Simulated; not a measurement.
Ag34+, 13 electrons, occupied as [He] 2s2 2p5.5 3s2 3p1 3d0.5 (fractional occupations, a model configuration). All-electron calculation, Dirac Kohn-Sham, revPBE, spin-unpolarised, spherical densities, finite nucleus; open shells fill j = l - 1/2 first; Fermi nuclear charge, rms radius 4.5454 fm. Program: a radial shooting solver on a logarithmic mesh with Libxc functionals.

Unscreened Slater integrals over Kohn-Sham orbitals (hartree). Large and small components are both included. Empty in this configuration: 3p3/2.

| integral | value |
|---|---|
| F0(3d3/2,3d3/2) | 3.3097 |
| F2(3d3/2,3d3/2) | 1.7160 |
| F0(3d3/2,3p1/2) | 3.0712 |
| G1(3d3/2,3p1/2) | 1.5646 |
| F0(3d3/2,3s1/2) | 2.9796 |
| G2(3d3/2,3s1/2) | 1.1245 |
| F0(3d3/2,2p3/2) | 4.1690 |
| F2(3d3/2,2p3/2) | 1.3143 |
| G1(3d3/2,2p3/2) | 1.2267 |
| G3(3d3/2,2p3/2) | 0.70897 |
| F0(3d3/2,3p3/2) | 3.0290 |
| F2(3d3/2,3p3/2) | 1.4457 |
| G1(3d3/2,3p3/2) | 1.4884 |
| G3(3d3/2,3p3/2) | 1.0101 |
| F0(3p1/2,3p1/2) | 2.9352 |
| F0(3p1/2,3s1/2) | 2.8541 |
| G1(3p1/2,3s1/2) | 1.8144 |
| F0(3p1/2,2p3/2) | 3.8634 |
| G2(3p1/2,2p3/2) | 0.42419 |
| F0(3p1/2,3p3/2) | 2.8999 |
| G2(3p1/2,3p3/2) | 1.4466 |
| F0(3s1/2,3s1/2) | 2.7889 |
| F0(3s1/2,2p3/2) | 3.6499 |
| G1(3s1/2,2p3/2) | 0.37573 |
| F0(3s1/2,3p3/2) | 2.8231 |
| G1(3s1/2,3p3/2) | 1.8230 |
| F0(2p3/2,2p3/2) | 7.8159 |
| F2(2p3/2,2p3/2) | 3.7293 |
| F0(2p3/2,3p3/2) | 3.7872 |
| F2(2p3/2,3p3/2) | 0.97797 |
| G0(2p3/2,3p3/2) | 0.38882 |
| G2(2p3/2,3p3/2) | 0.42870 |
| F0(3p3/2,3p3/2) | 2.8665 |
| F2(3p3/2,3p3/2) | 1.4396 |

The run behind this took 0.09 s (wall time) on one thread (processor not recorded).
